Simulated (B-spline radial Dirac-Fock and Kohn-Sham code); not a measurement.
# Am⁵¹⁺: scattering cross sections and density moments

System: the Am⁵¹⁺ ion in the configuration 1s2 2s2 2p6 3s2 3p6 3d10 4s2 4p6 4d8.

The run's input, task.json:

```json
{"items": [{
  "Z": 95,
  "q": 51,
  "cfg": [[1, 0, 2], [2, 0, 2], [2, 1, 6], [3, 0, 2], [3, 1, 6], [3, 2, 10], [4, 0, 2], [4, 1, 6], [4, 2, 8]],
  "A": 243,
  "rrms": 5.9048,
  "do": ["scatter"],
  "s": [0.0, 0.05, 0.1, 0.15, 0.2, 0.25, 0.3, 0.35, 0.4, 0.45, 0.5, 0.6, 0.7, 0.8, 0.9, 1.0, 1.1, 1.2, 1.4, 1.6, 1.8, 2.0, 2.5, 3.0, 3.5, 4.0, 5.0, 6.0],
  "pz": [0, 0.1, 0.2, 0.3, 0.4, 0.5, 0.6, 0.8, 1.0, 1.2, 1.4, 1.6, 1.8, 2.0, 2.5, 3.0, 4.0, 5.0, 7.0, 10.0, 15.0, 20.0, 30.0, 40.0, 60.0, 100.0],
  "hv_scatter": [1000, 2000, 5000, 8047.8, 10000, 17479.3, 30000, 1000000]
}]}
```

Run with: `python xray_run.py task.json out`

Level of theory: Dirac-Fock densities; a B-spline atomic structure program.

- Sum of ⟨r⟩: 7.647 bohr
- Sum of ⟨r²⟩: 2.033 bohr²
- Sum of ⟨1/r⟩: 740.15 per bohr
- Langevin diamagnetic susceptibility: -1.61 × 10⁻⁶ cm³/mol
- Lamb shielding (α²/3)Σ⟨1/r⟩: 13140 ppm

Coherent scattering is the Thomson cross section weighted by f₀², without anomalous dispersion; incoherent scattering is Klein-Nishina weighted by S. The Lamb formula is the non-relativistic shielding expression. Electron correlation is left out. A dash stands where the photon energy is too low for the approximation behind that column; near and below the binding energies the other columns are rough too.

| hν (keV) | coherent (b) | incoherent (b) | incoherent per electron (b) |
| --- | --- | --- | --- |
| 1 | 1285 | – | – |
| 2 | 1277 | – | – |
| 5 | 1220 | – | – |
| 8.0478 | 1125 | – | – |
| 10 | 1052 | – | – |
| 17.4793 | 764.1 | 4.794 | 0.109 |
| 30 | 451.9 | 8.443 | 0.192 |
| 1000 | 1.399 | 9.059 | 0.206 |

Incoherent scattering overtakes coherent scattering between 30 and 1000 keV.

Values without a named source are computed, but for edge energies of neutral atoms, which are taken from tables.
